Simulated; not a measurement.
**One elementary step**

Start structure (Si$_{4}$H$_{10}$ClF, singlet), relaxed at PBE0-D4/def2-TZVP:

```xyz
16
angstrom
Si 0.5024 0.7821 0.0176
Si 1.8932 -1.0704 -0.3836
Si -1.0203 1.0680 -1.7574
Si -0.4744 0.6307 2.1562
F 1.4711 2.0843 0.0279
H -0.8983 -2.3803 -0.1427
Cl -2.0484 -1.8529 0.0782
H 2.9100 -1.2349 0.6889
H 2.5794 -0.9661 -1.6988
H 1.0680 -2.3169 -0.4097
H -1.0535 -0.1432 -2.6191
H -0.5452 2.2189 -2.5732
H -2.3925 1.3534 -1.2644
H 0.2378 1.5918 3.0421
H -1.9197 0.9741 2.1264
H -0.3096 -0.7386 2.7116
```

The step: Si₄H₉F ([F][Si]([SiH3])([SiH3])[SiH3]) + HCl → Si₃H₆ClF ([F][Si]([SiH3])([SiH3])[Cl]) + SiH₄; bonds formed: Si1–Cl7, Si2–H6; bonds broken: Si1–Si2, H6–Cl7. Basis: def2-TZVPP and def2-QZVPP; cores frozen in the correlated methods. Extrapolation: Hartree–Fock as exp(−7.88 √X), correlation as X^−2.97. Energies below are by CCSD(T) at an estimated basis limit (MP2 extrapolated from triple and quadruple zeta, plus CCSD(T) − MP2 in triple zeta).

**Question.** What are the electronic barrier and the energy of the step, from the start structure to the end structure? (To be estimated.)

**Answer.** By the calculation: Barrier 1.184 eV; step energy -1.039 eV (downhill); reverse barrier, their difference, 2.222 eV. Barrier and step energy count from the start structure, the reverse barrier from the end structure.

The saddle point: One imaginary mode of 719i cm⁻¹.
```tsv
pair	start (Å)	saddle (Å)	end (Å)
Si1–Cl7	3.67	2.67	2.06
Si2–H6	3.09	1.75	1.48
Si1–Si2	2.35	2.59	4.56
H6–Cl7	1.28	1.73	3.40
```

Zero-point energy (harmonic, PBE0-D4): ZPE is 2.351 eV at the start and 2.334 eV at the saddle, so the barrier goes from 1.184 to 1.167 eV.

The T1 diagnostic stays at or below 0.015. The end structure is not quite a true minimum (one mode of 26i cm⁻¹).

Labels in which every atom is bracketed show which atoms are joined, not bond orders.

For scale, one of the runs: CCSD(T)/def2-TZVPP, 381 basis functions, launched by `dft run in.yaml --threads 4 --pin off --events-out ev --progress --plain --max-ram 66560MiB --backend cuda --devices 0, --max-vram 37GiB`. The run took 15 s on 4 CPU threads of an AMD EPYC 7R13 and a share of one NVIDIA H100 (shared host), with 0.92 GiB of host memory at its peak.
